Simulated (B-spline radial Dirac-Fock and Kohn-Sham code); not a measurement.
# Subshell cross sections of U, photon energy 4000 eV

System: atomic uranium, configuration [Rn] 5f3 6d1 7s2.

Input of the calculation (task.json; shells as n, l, electrons):

```json
{"items": [{
  "Z": 92,
  "q": 0,
  "cfg": [[1, 0, 2], [2, 0, 2], [2, 1, 6], [3, 0, 2], [3, 1, 6], [3, 2, 10], [4, 0, 2], [4, 1, 6], [4, 2, 10], [4, 3, 14], [5, 0, 2], [5, 1, 6], [5, 2, 10], [5, 3, 3], [6, 0, 2], [6, 1, 6], [6, 2, 1], [7, 0, 2]],
  "A": 238,
  "rrms": 5.8571,
  "do": ["binding", "quiet", "photo", "scan"],
  "hv": [21.22, 40.81, 60, 80, 100, 150, 200, 300, 400, 600, 800, 1000, 1253.6, 1486.9, 2000, 2984.4, 4000, 5414.7, 6000, 8047.8, 9251.7, 12000, 15000, 17479.3, 22162.9, 30000, 40000, 59318.2, 80000, 100000, 150000, 200000]
}]}
```

Run with: `python xray_run.py task.json out`

Calculated with a B-spline atomic structure program, using Dirac-Hartree-Slater photoionisation with all multipoles and Dirac-Fock thresholds. The asymmetry parameter β is from the dipole term alone. Kinetic energies are from the vacuum level. Open shells are spread statistically over j, without multiplet splitting.

| subshell | electrons | binding (eV) | kinetic (eV) | σ (kb) | β |
| --- | --- | --- | --- | --- | --- |
| M4 (3d3/2) | 4 | 3735.8 | 264.2 | 154 | 0.41 |
| M5 (3d5/2) | 6 | 3559.9 | 440.1 | ? | ? |
| N1 (4s) | 2 | 1454.8 | 2545.2 | 7.65 | 1.76 |
| N2 (4p1/2) | 2 | 1288.3 | 2711.7 | 9.61 | 1.63 |
| N3 (4p3/2) | 4 | 1057.2 | 2942.8 | 23.7 | 1.60 |
| N4 (4d3/2) | 4 | 791.1 | 3208.9 | 26.0 | 1.35 |
| N5 (4d5/2) | 6 | 748.6 | 3251.4 | 35.7 | 1.37 |
| N6 (4f5/2) | 6 | 396.9 | 3603.1 | 13.1 | 1.06 |
| N7 (4f7/2) | 8 | 386.3 | 3613.7 | 16.2 | 1.03 |
| O1 (5s) | 2 | 333.4 | 3666.6 | 2.17 | 1.78 |
| O2 (5p1/2) | 2 | 266.7 | 3733.3 | 2.51 | 1.71 |
| O3 (5p3/2) | 4 | 212.8 | 3787.2 | 5.72 | 1.68 |
| O4 (5d3/2) | 4 | 112.1 | 3887.9 | 4.86 | 1.43 |
| O5 (5d5/2) | 6 | 104.0 | 3896.0 | 6.57 | 1.40 |
| O6 (5f5/2) | 1.29 | 6.34 | 3993.7 | 0.254 | 1.06 |
| O7 (5f7/2) | 1.71 | 5.59 | 3994.4 | 0.306 | 1.03 |
| P1 (6s) | 2 | 55.29 | 3944.7 | 0.456 | 1.79 |
| P2 (6p1/2) | 2 | 34.01 | 3966.0 | 0.451 | 1.72 |
| P3 (6p3/2) | 4 | 24.86 | 3975.1 | 0.931 | 1.69 |
| P4 (6d3/2) | 0.4 | 4.67 | 3995.3 | 0.0375 | 1.43 |
| P5 (6d5/2) | 0.6 | 4.41 | 3995.6 | 0.0473 | 1.40 |
| Q1 (7s) | 2 | 5.24 | 3994.8 | 0.0553 | 1.79 |

Question: What are σ and β for M5 (3d5/2)?

Answer: σ = 213 kb, the largest of all subshells and 41 % of the total, and β = 0.70.
